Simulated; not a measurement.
Values are calculated unless marked as measured or tabulated.
Species: Lr79+. Configuration: [Ar] 3d6 (the NIST ground configuration).

Code: a radial shooting solver on a logarithmic mesh with Libxc functionals. Model: scalar-relativistic Kohn-Sham, PBEsol, spin-polarised, spherical densities, finite nucleus; open shells are filled with parallel spins first (spin-orbit coupling, left out, can overturn this in heavy ions); Fermi nuclear charge, rms radius 5.95 fm (estimated from 0.836 A^(1/3) + 0.57 fm).

Energy parts (hartree):
part                       energy
total                 -30365.9255
kinetic                39220.8397
electron-nucleus      -72630.2594
Hartree                 3370.3942
exchange-correlation    -326.9001

Orbitals (lengths in bohr, moments of r in powers of bohr; <r^-3> diverges for s and p1/2; r(90%) holds 90 % of the orbital's charge):
orbital  occ.  eigenvalue (hartree)  <r^-3>       <r^4>  r(90%)
1s up       1             -5885.537       -   1.044e-07  0.0215
1s down     1             -5885.518       -   1.044e-07  0.0215
2s up       1             -1337.424       -  0.00001320  0.0750
2s down     1             -1336.507       -  0.00001317  0.0750
2p up       3             -1107.941   78820  0.00001363  0.0756
2p down     3             -1107.094   78950  0.00001359  0.0755
3s up       1             -502.0834       -   0.0004097   0.176
3s down     1             -500.8158       -   0.0004112   0.177
3p up       3             -438.0680   21900   0.0005111   0.187
3p down     3             -436.8775   21820   0.0005136   0.187
3d up       5             -396.7883    2198   0.0003722   0.174
3d down     1             -395.3111    2193   0.0003752   0.174

The highest occupied level is 3d down at -10757.0 eV. The density falls to 0.001 e/bohr^3 at r = 0.43 bohr. The spin density at the nucleus is -674 e/bohr^3 (1s -107, 2s -1572, 3s 1005). Summed over all electrons, <r^2> = 0.2538 bohr^2, which gives a Langevin (diamagnetic) susceptibility term of -0.201 x 10^-6 cm^3/mol.

The run behind this took 0.13 s on one thread (processor not recorded).
